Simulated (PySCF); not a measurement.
Someone meant to run B3LYP/6-31G, IEF-PCM(water) (PySCF) on H4O2SeSi, singlet, at a GFN2-xTB geometry.

Input for PySCF:
```python
from pyscf import gto, scf, dft, solvent

mol = gto.M(
    atom='''
Si   -1.03531530    0.13931780    0.21270105
O    -1.79743901   -0.53128122   -1.02966861
O    -1.24737738   -0.79583729    1.51818291
Se    1.21281665    0.25661237   -0.27393743
H    -1.60748413    1.46220405    0.32532153
H    -1.66091506   -1.44332060   -1.27560143
H    -0.75645012   -0.67897586    2.32563025
H     1.64202829    0.60177089    1.05259286
''',
    basis='6-31g',
    verbose=4,
)

mf = dft.RKS(mol)
mf.xc = 'b3lyp'
mf = mf.PCM()
mf.with_solvent.method = 'IEF-PCM'
mf.with_solvent.eps = 'water'
mf.kernel()
```

The log (banner, timings and long lists left out):

```
level_shift factor = 0
DIIS = <class 'pyscf.scf.diis.CDIIS'>
diis_start_cycle = 1
diis_space = 8
diis_damp = 0
SCF conv_tol = 1e-09
SCF conv_tol_grad = None
SCF max_cycles = 50
direct_scf = True
direct_scf_tol = 1e-13
XC library pyscf.dft.libxc version 7.1.2
    S. Lehtola, C. Steigemann, M. J. T. Oliveira, and M. A. L. Marques,  SoftwareX 7, 1–5 (2018)
XC functionals = b3lyp
    P. J. Stephens, F. J. Devlin, C. F. Chabalowski, and M. J. Frisch,  J. Phys. Chem. 98, 11623 (1994)
radial grids:
    Treutler-Ahlrichs [JCP 102, 346 (1995); DOI:10.1063/1.469408] (M4) radial grids

becke partition: Becke, JCP 88, 2547 (1988); DOI:10.1063/1.454033
pruning grids: <function nwchem_prune>
grids dens level: 3
symmetrized grids: False
atomic radii adjust function: <function treutler_atomic_radii_adjust>
small_rho_cutoff = 0
******** <class 'pyscf.solvent.pcm.PCM'> (In testing) ********

WARN: PCM is an experimental feature. It is still in testing.
Features and APIs may be changed in the future.

lebedev_order = 29 (302 grids per sphere)
eps = water
frozen = False
Set gradient conv threshold to 3.16228e-05
Initial guess from minao.
tot grids = 107000
Traceback (most recent call last):
  File "input.py", line 23, in <module>
  File "<string>", line 2, in kernel
  File "site-packages/pyscf/scf/hf.py", line 2099, in scf
  File "site-packages/pyscf/scf/hf.py", line 132, in kernel
  File "site-packages/pyscf/solvent/_attach_solvent.py", line 88, in get_veff
  File "site-packages/pyscf/solvent/ddcosmo.py", line 764, in kernel
  File "site-packages/pyscf/solvent/pcm.py", line 470, in _get_vind
  File "site-packages/pyscf/solvent/pcm.py", line 433, in build
TypeError: unsupported operand type(s) for -: 'str' and 'float'
```

Task: What went wrong, and how is it mended?

Result: Eps was given the solvent's name. The program stops before any SCF cycle: `TypeError: unsupported operand type(s) for -: 'str' and 'float'`. Mend: 78.3553.
```diff
 mf.with_solvent.method = 'IEF-PCM'
-mf.with_solvent.eps = 'water'
+mf.with_solvent.eps = 78.3553
 mf.kernel()
```
The mended run converges to -2843.55494 Eh.
